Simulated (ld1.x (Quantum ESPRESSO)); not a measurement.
**Scattering properties, PAW potential for astatine**

| Quantity | Value |
| --- | --- |
| Element | astatine |
| Generator | ld1.x (Quantum ESPRESSO) 7.5 |
| Type | PAW |
| Functional | PBEsol |
| Relativity | non-relativistic |
| Frozen core | [Kr] 4d10 4f14 5s2 |
| Valence charge | 23 |
| Reference configuration | 5p6 5d10 6s2 6p5 |
| Partial waves | 6s (bound): rcut 1.75, rcutus 2.05 bohr; 6s channel at 0.95 Ry: rcut 1.75, rcutus 2.05 bohr; 5p (bound): rcut 1.35, rcutus 1.75 bohr; 6p (bound): rcut 1.35, rcutus 1.75 bohr; 5d (bound): rcut 0.95, rcutus 1.20 bohr; 5d channel at -1.7 Ry: rcut 0.95, rcutus 1.20 bohr |
| Local potential | all-electron potential smoothed inside 1.05 bohr (lloc = -2) |
| Core correction | Bessel-smoothed model core, default radius (core density twice the valence density) |
| Augmentation charge | BG, radius 0.95 bohr |

The phase is arctan(r·u′/u) with u = r·R(r), unwrapped; energies in Ry, scanned from -10 to 5 Ry. A pole is an energy at which the radial function vanishes at the test radius. The pseudo phase is shifted by a multiple of π to meet the all-electron one at the reference energy, and phase errors are pseudo minus all-electron; the curves can meet again beyond the range given. Levels narrower than the energy grid can be missing from the lists of poles.

**Question.** For each channel, where are the poles, and over which energies does the pseudopotential scatter like the atom?

**Answer.**

| channel | radius (bohr) | reference energy (Ry) | poles, all-electron | poles, pseudo | unbroken range about the reference energy with phases within 0.05 rad | phase error 1 Ry above the reference energy (rad) |
| --- | --- | --- | --- | --- | --- | --- |
| s | 2.26 | -1.11 | 1.60 | 1.60 | the whole range | -0.000 |
| p | 2.26 | -0.50 | -8.01, 3.12 | -8.01, 2.99 | the whole range | -0.002 |
| d | 2.26 | -3.28 | -3.12 | -3.12 | the whole range | -0.000 |

Note: ghost state, extra bound levels that the all-electron valence spectrum of the same l lacks: s at -250.6 eV. A true bound ghost makes a file unfit for plane-wave use.

Phases in the d channel:

| E (Ry) | all-electron | pseudo |
| --- | --- | --- |
| -10.00 | 1.425 | 1.425 |
| -9.52 | 1.421 | 1.421 |
| -9.04 | 1.416 | 1.416 |
| -8.56 | 1.411 | 1.411 |
| -8.08 | 1.406 | 1.406 |
| -7.60 | 1.400 | 1.400 |
| -7.12 | 1.393 | 1.393 |
| -6.64 | 1.385 | 1.385 |
| -6.16 | 1.375 | 1.375 |
| -5.68 | 1.363 | 1.363 |
| -5.20 | 1.348 | 1.348 |
| -4.72 | 1.325 | 1.325 |
| -4.24 | 1.285 | 1.285 |
| -3.76 | 1.161 | 1.161 |
| -3.28 | -1.310 | -1.310 |
| -2.80 | -1.699 | -1.699 |
| -2.32 | -1.767 | -1.767 |
| -1.84 | -1.810 | -1.810 |
| -1.36 | -1.850 | -1.850 |
| -0.88 | -1.896 | -1.896 |
| -0.40 | -1.956 | -1.956 |
| 0.08 | -2.043 | -2.043 |
| 0.56 | -2.183 | -2.183 |
| 1.04 | -2.440 | -2.441 |
| 1.52 | -2.948 | -2.948 |
| 2.00 | -3.641 | -3.642 |
| 2.48 | -4.099 | -4.099 |
| 2.96 | -4.330 | -4.331 |
| 3.44 | -4.458 | -4.459 |
| 3.92 | -4.539 | -4.539 |
| 4.40 | -4.594 | -4.595 |
| 4.88 | -4.636 | -4.636 |

Run time: the run behind this took 4.2 s of wall time on one thread (processor not recorded).
